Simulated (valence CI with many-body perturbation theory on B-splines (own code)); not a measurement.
**Sg II: what the settings do**

Computed by relativistic CI+MBPT: five valence electrons over a frozen Dirac-Fock core [Rn] 5f14, radial functions for each j: 6 s, 6 p, 5 d, 5 f, 1 g, with the one-electron correlation potential Σ1, the two-electron term Σ2, the three-electron term Σ3, Breit, model QED; selected CI, second order for the rest, scaled by the run's own slope (own B-spline code, finite nucleus).

With an open or low-lying d shell, typical errors are a few hundred cm⁻¹, and configurations can be misplaced against each other by 1,000 to 3,000. Among the levels kept, up to 1700 cm⁻¹ of a level comes from second order outside the variational space, and about a tenth of that is noise between levels of different J, which matters for small intervals.

The reference run has the lowest level 6d3 7s2 4F_3/2 and an ionisation energy of 16.6623 eV. Its largest variational space holds 10000 state functions.

Names give the largest LS component (configuration and term), which can be under half, so a name can repeat, a term be missing and a line seem to break the LS rules; names also repeat where a configuration has a term twice. Letters in brackets count levels of one name in rising energy.

| Level | Reference (cm⁻¹) | Shift (cm⁻¹) |
| --- | --- | --- |
| 6d4 7s 6D_1/2 [a] | 5044 | +226 |
| 6d3 7s2 4F_5/2 | 6928 | -31 |
| 6d3 7s2 4P_3/2 | 8599 | +91 |
| 6d3 7s2 4F_7/2 | 11084 | -29 |
| 6d4 7s 6D_3/2 | 12767 | +178 |
| 6d4 7s 6D_1/2 [b] | 13065 | +107 |
| 6d3 7s2 2G_9/2 | 13178 | -25 |
| 6d4 7s 6D_5/2 | 14608 | +244 |
| 6d3 7s2 4P_5/2 | 17076 | +39 |
| 6d4 7s 6D_7/2 | 17416 | +230 |
| 6d4 7s 6D_9/2 | 18452 | +175 |
| 6d3 7s2 2G_7/2 | 19224 | +0.4 |

The ionisation energy moves by +0.0253 eV.

Task: Which of these changes was made?
A. QED terms on → off
B. Davidson tolerance 2e-05 → 0.03
C. correlating orbitals by l 3 3 3 3 1 → 4 4 0 0 0
D. shift of the energy in Σ1 (hartree) 0 → -0.3

Result: A. QED terms on → off.

Time and hardware: 5 timed runs behind this took 95 s to 2.7 min of wall time each (median 2.7 min), on one thread of Arm Neoverse V1. The hosts were shared, so the times are rough.
